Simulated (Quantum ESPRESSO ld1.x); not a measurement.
Results of a calculation; reference values are marked as such.
Task: Species: Fr2+. Configuration: [Xe] 4f14 5d9.5 6s2 6p5 7s0.5 (fractional occupations, a model configuration). Code: ld1.x of Quantum ESPRESSO 7.5. Model: Dirac Kohn-Sham, PBE, spin-unpolarised, spherical densities, point nucleus; open shells fill j = l - 1/2 first. Some entries of the table are withheld. Estimate them.

orbital,occ.,eigenvalue (eV),<1/r> (bohr^-1)
1s1/2,2,-101234,111.6
2s1/2,2,-18518.0,27.89
2p1/2,2,-17819.7,27.80
2p3/2,4,-14909.5,21.36
3s1/2,2,-4583.31,10.19
3p1/2,2,-4267.50,10.09
3p3/2,4,-3607.09,8.398
3d3/2,4,-3098.65,(1)
3d5/2,6,-2961.10,(2)
4s1/2,2,-1125.16,(3)
4p1/2,2,-985.602,4.238
4p3/2,4,-818.520,3.655
4d3/2,4,-593.863,3.467
4d5/2,6,-562.790,3.341
4f5/2,6,(4),3.044
4f7/2,8,(5),2.997
5s1/2,2,-242.139,1.878
5p1/2,2,-190.876,1.762
5p3/2,4,-154.882,1.550
5d3/2,4,-80.8428,1.311
5d5/2,5.5,-75.7812,1.265
6s1/2,2,-46.4812,0.7672
6p1/2,2,-32.9129,(6)
6p3/2,3,-27.5192,(7)
7s1/2,0.5,-13.0987,0.3179
6d3/2,0,-12.6211,0.3994
6d5/2,0,-12.1927,0.3864
7p1/2,0,-9.9548,(8)
7p3/2,0,-9.0236,(9)

Result: 
(1) 3d3/2 <1/r> (bohr^-1): 8.300
(2) 3d5/2 <1/r> (bohr^-1): 7.941
(3) 4s1/2 <1/r> (bohr^-1): 4.350
(4) 4f5/2 eigenvalue (eV): -269.120
(5) 4f7/2 eigenvalue (eV): -261.496
(6) 6p1/2 <1/r> (bohr^-1): 0.6693
(7) 6p3/2 <1/r> (bohr^-1): 0.5900
(8) 7p1/2 <1/r> (bohr^-1): 0.2693
(9) 7p3/2 <1/r> (bohr^-1): 0.2469

The calculation behind this took 1.1 s of wall time on one thread (processor not recorded).
